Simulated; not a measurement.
OP (SMILES O=[P]), doublet, geometry from GFN2-xTB.

Here is a job for the program.
Input:
```yaml
crystal:
  periodic: [false, false, false]
  atoms:
    - {symbol: P, position_ang: [-0.00000000, -0.00000000, -0.50615669]}
    - {symbol: O, position_ang: [0.00000000, 0.00000000, 0.94904379]}
basis:
  gaussian:
    orbitals: 6-311G__.json
magnetization: {spin_polarized: true, initial_magnetization: 1}
correlation: {method: mp2}
```
The basis file holds 6-311G** in the JSON format of the Basis Set Exchange.

Question: What is the computed SCF-reference <S^2> (MP2/6-311G** in the program)?

Answer: 0.765
